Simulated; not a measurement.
Species: Cr I. Configuration: [Ar] 3d5 4s1.

Method: Dirac Kohn-Sham, PBE, spin-unpolarised, spherical densities, point nucleus; open shells fill j = l - 1/2 first; computed with a radial shooting solver on a logarithmic mesh with Libxc functionals.

Energy parts (eV):
part                      energy
total                 -28586.891
kinetic                28922.787
electron-nucleus      -68270.405
Hartree                12084.281
exchange-correlation   -1323.553

Orbitals (lengths in bohr, moments of r in powers of bohr; r(max) is where P^2 peaks; r(90%) holds 90 % of the orbital's charge):
orbital	occ.	eigenvalue (eV)	r(90%)	r(max)	small-component weight
1s1/2	2	-5879.765	0.113	0.04160	7.42e-03
2s1/2	2	-666.8979	0.455	0.2435	1.33e-03
2p1/2	2	-566.2352	0.424	0.1961	1.31e-03
2p3/2	4	-557.5868	0.428	0.1985	1.29e-03
3s1/2	2	-73.9354	1.35	0.7770	2.79e-04
3p1/2	2	-46.0748	1.49	0.7937	2.43e-04
3p3/2	4	-45.0586	1.50	0.8006	2.39e-04
3d3/2	4	-2.9329	2.81	0.8386	1.25e-04
3d5/2	1	-2.8558	2.83	0.8414	1.24e-04
4s1/2	1	-4.0022	5.29	2.755	2.22e-05
4p1/2	0	-1.0033	8.36	3.906	9.37e-06
4p3/2	0	-0.9787	8.44	3.947	9.18e-06

The highest occupied level is 3d5/2 at -2.856 eV. The density falls to 0.001 e/bohr^3 at r = 4.49 bohr.

The calculation behind this took 0.18 s (wall time) on one thread (processor not recorded).
